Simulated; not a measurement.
Someone proposes this structure and relaxes it. [Al(Me)(OiPr)]+ (intended: SMILES [CH3][Al+][O]C(C)C), reference geometry (rough xTB geometry).

```xyz
16

Al    -0.1934     0.7513     1.5922
C     -0.0613     1.3618     3.4550
H     -0.3639     0.5433     4.1192
H     -0.7218     2.2239     3.6078
H      0.9755     1.6482     3.6689
O     -0.3393     0.2732     0.0673
C     -0.3877    -0.2436    -1.2900
C     -0.4463    -1.7562    -1.2116
C      0.8322     0.2645    -2.0322
H     -1.3039     0.1567    -1.7325
H      0.4723    -2.1467    -0.7764
H     -0.5662    -2.1722    -2.2088
H     -1.2910    -2.0717    -0.6016
H      0.8841     1.3505    -1.9790
H      1.7391    -0.1555    -1.6012
H      0.7715    -0.0273    -3.0772
```
Charge +1, spin multiplicity 1.

Method: PBE0/def2-TZVP, restricted as run.

After 11 energy evaluations the energy has fallen by 0.91 kcal/mol and the intended bonds are there. The end point (C1): not proven a minimum (small imaginary modes left: 11i cm⁻¹).

Final geometry:
```xyz
16

Al    -0.1930     0.7458     1.6151
C     -0.0585     1.3591     3.4148
H     -0.3583     0.5593     4.0959
H     -0.7145     2.2215     3.5547
H      0.9736     1.6488     3.6250
O     -0.3260     0.2446     0.1045
C     -0.3709    -0.2510    -1.2511
C     -0.4536    -1.7569    -1.2155
C      0.8272     0.2763    -2.0010
H     -1.2898     0.1648    -1.6732
H      0.4518    -2.1874    -0.7806
H     -0.5520    -2.1401    -2.2328
H     -1.3217    -2.0945    -0.6469
H      0.8588     1.3671    -1.9847
H      1.7556    -0.1174    -1.5800
H      0.7712    -0.0399    -3.0442
```

Another start of this set ends 5.44 kcal/mol lower at this level (bonds 2 Al–C, 1 Al–O, 1 C–C, 10 C–H, 1 C–O; Cs). Bonds are judged by distance (1.2 times the sum of covalent radii, 1.32 for bridging hydrogen, 1.5 where pieces are held stiffly; atoms across a flat four-ring of two O, N, S or halogen bridges, and doubly bridged s-block atoms, are not joined).
